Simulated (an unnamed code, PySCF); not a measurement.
Al(Me)(PH2)2 (CH₇AlP₂), SMILES [CH3][Al]([PH2])[PH2]. Atoms are numbered in the order given.

```xyz
11

Al     0.3148    -0.0611    -0.2037
C      2.1017    -0.5804    -0.8350
H      2.0534    -1.5505    -1.3637
H      2.8242    -0.6970    -0.0097
H      2.5124     0.1519    -1.5513
P     -0.2902    -0.3357     2.0414
H      0.2213    -1.6642     2.1455
H     -1.6358    -0.7337     1.7871
P     -1.1063     1.1945    -1.5775
H     -2.3058     0.5173    -1.2082
H     -0.8707     0.4121    -2.7480
```
Charge 0, spin multiplicity 1.

Geometry: TPSSh-D3(BJ)/def2-SVP. The structure was generated by enumeration; whether it is a known compound was not checked. One conformer was computed; it need not be the lowest.

Two levels are set side by side: PBE-D3(BJ)/def2-SVP (unnamed code) and TPSSh-D3(BJ)/def2-SVP (PySCF). Each level has its own optimised geometry; the coordinates shown are those of the second. Differences are taken from unrounded values.

```csv
quantity,TPSSh-D3(BJ)
mean bond length (Å),1.567
bond Al1–C2 (Å),1.965
bond Al1–P6 (Å),2.341
bond Al1–P9 (Å),2.342
bond C2–H3 (Å),1.106
bond C2–H4 (Å),1.103
bond C2–H5 (Å),1.104
bond P6–H7 (Å),1.427
bond P6–H8 (Å),1.426
bond P9–H10 (Å),1.426
bond P9–H11 (Å),1.427
```

Task: What does PBE-D3(BJ) give, and how far is it from TPSSh-D3(BJ)? (An estimate is asked for; the answer gives what the named calculation found.)

Result: 
| quantity | PBE-D3(BJ) | PBE-D3(BJ) minus TPSSh-D3(BJ) |
|---|---|---|
| mean bond length (Å) | 1.577 | 0.010 |
| bond Al1–C2 (Å) | 1.968 | 0.003 |
| bond Al1–P6 (Å) | 2.351 | 0.010 |
| bond Al1–P9 (Å) | 2.352 | 0.010 |
| bond C2–H3 (Å) | 1.112 | 0.006 |
| bond C2–H4 (Å) | 1.109 | 0.006 |
| bond C2–H5 (Å) | 1.110 | 0.006 |
| bond P6–H7 (Å) | 1.442 | 0.015 |
| bond P6–H8 (Å) | 1.441 | 0.014 |
| bond P9–H10 (Å) | 1.441 | 0.014 |
| bond P9–H11 (Å) | 1.442 | 0.015 |

GGA bonds tend to be longer and softer than those of functionals with exact exchange. Differences between two approximate levels are no errors against the true value.
